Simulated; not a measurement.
The numbers below are computed, except where a source is named.
Q: Neutral curium: order these configurations by energy. Level of theory: scalar-relativistic Kohn-Sham, BLYP, spin-polarised, spherical densities, finite nucleus; Fermi nuclear charge, rms radius of each element as measured or else 0.836 A^(1/3) + 0.57 fm (a radial shooting solver on a logarithmic mesh with Libxc functionals). Open shells are filled with parallel spins first. [Rn] 5f7 6d1 7s1 7p1; [Rn] 5f7 6d1 7s2; [Rn] 5f7 6d2 7s1; [Rn] 5f7 7s2 7p1; [Rn] 5f8 6d1 7s1; [Rn] 5f8 7s1 7p1; [Rn] 5f8 7s2.

A: From the lowest, in eV above it: [Rn] 5f8 7s2 0.000; [Rn] 5f7 6d1 7s2 0.763; [Rn] 5f8 6d1 7s1 2.234; [Rn] 5f7 6d2 7s1 2.313; [Rn] 5f7 7s2 7p1 2.372; [Rn] 5f8 7s1 7p1 2.652; [Rn] 5f7 6d1 7s1 7p1 3.514.

Cost: 7 timed runs behind this took 0.28 to 2.8 s of wall time each (median 0.32 s), on one thread (processor not recorded).
